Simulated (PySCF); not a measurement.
Spectra and structures to be paired. The calculation used PySCF, TDDFT CAM-B3LYP/def2-SVPD, vertical, gas phase, core orbitals frozen in the response. Geometries: PBE0-D3(BJ)/def2-SVP; one conformer of each isolated species. Triplets are in the Tamm–Dancoff approximation. Atoms past krypton carry core potentials; spin–orbit coupling is left out.

A. `C(C)(=CCC)C`
B. `C[NH][GeH3]`
C. `C[Se][Ag]<-[C-]#[O+]`
D. `C[S+](C)[GaH3-]`
E. `N#CC=[Se]`

Lowest singlet levels (six at most, fewer where fewer were computed) with oscillator strengths:

1. 5.49 eV (f 0.001); 6.27 eV (f 0.027); 6.73 eV (f 0.003); 7.09 eV (f 0.001); 7.12 eV (f 0.015); 7.26 eV (f 0.051); T1 5.19 eV
2. 6.45 eV (f 0.002); 6.67 eV (f 0.004); 6.76 eV (f 0.000); 6.98 eV (f 0.086); 7.37 eV (f 0.121); 7.39 eV (f 0.048); T1 5.96 eV
3. 6.45 eV (f 0.016); 6.90 eV (f 0.480); 7.27 eV (f 0.020); 7.39 eV (f 0.023); 7.92 eV (f 0.043); 8.15 eV (f 0.012); T1 4.24 eV
4. 1.55 eV (f 0.000); 4.59 eV (f 0.002); 4.68 eV (f 0.257); 5.98 eV (f 0.014); 6.26 eV (f 0.011); 6.33 eV (f 0.095); T1 1.04 eV
5. 2.80 eV (f 0.000); 3.27 eV (f 0.106); 3.76 eV (f 0.021); 3.82 eV (f 0.012); 4.42 eV (f 0.047); 4.80 eV (f 0.004); T1 2.75 eV

Question: Match each spectrum to its molecule.

Answer: 1 = B, 2 = D, 3 = A, 4 = E, 5 = C.
- A: S1 at 6.45 eV, HOMO→LUMO (87%); Löwdin shares by element: HOMO carbon 77% or more (atoms not listed hold the other 23%); LUMO carbon 43% or more (atoms not listed hold the other 57%); HOMO -7.94 and LUMO 1.31 eV.
- B: S1 at 5.49 eV, HOMO→LUMO (71%), HOMO→LUMO+1 (25%); Löwdin shares by element: HOMO nitrogen 58%, carbon 12%, germanium 10%, hydrogen 5% or more (atoms not listed hold the other 17%); LUMO germanium 48%, hydrogen 16% or more, carbon 12% (atoms not listed hold the other 25%); HOMO -7.76 and LUMO 1.02 eV; point group Cs.
- C: S1 at 2.80 eV, HOMO→LUMO (97%); for S1 the Löwdin share of silver is 8% in HOMO and 24% in LUMO; HOMO -6.77 and LUMO -1.50 eV.
- D: S1 at 6.45 eV, HOMO-2→LUMO+1 (66%), HOMO→LUMO+1 (14%), HOMO-2→LUMO+7 (11%); Löwdin shares by element: HOMO hydrogen 42% or more, gallium 35%, sulfur 13%; LUMO sulfur 30%, carbon 20%, gallium 18% (atoms not listed hold the other 33%); HOMO -9.01 and LUMO 0.74 eV.
- E: S1 at 1.55 eV, HOMO→LUMO (99%); Löwdin shares by element: HOMO selenium 80%, carbon 15% or more; LUMO selenium 45%, carbon 41%, nitrogen 12%; HOMO -8.66 and LUMO -3.07 eV; point group Cs, 1 of its 6 listed states under f = 0.0005.
A and D have S1 within 0.01 eV of each other; their strongest listed levels stand at 6.90 eV (f 0.480) and 7.37 eV (f 0.121).

Time and hardware: 5 timed runs behind this (TDDFT CAM-B3LYP/def2-SVPD; inputs of 5 to 18 atoms) needed 20 s to 3.3 min of wall time each (median 56 s), on one thread (processor not recorded).
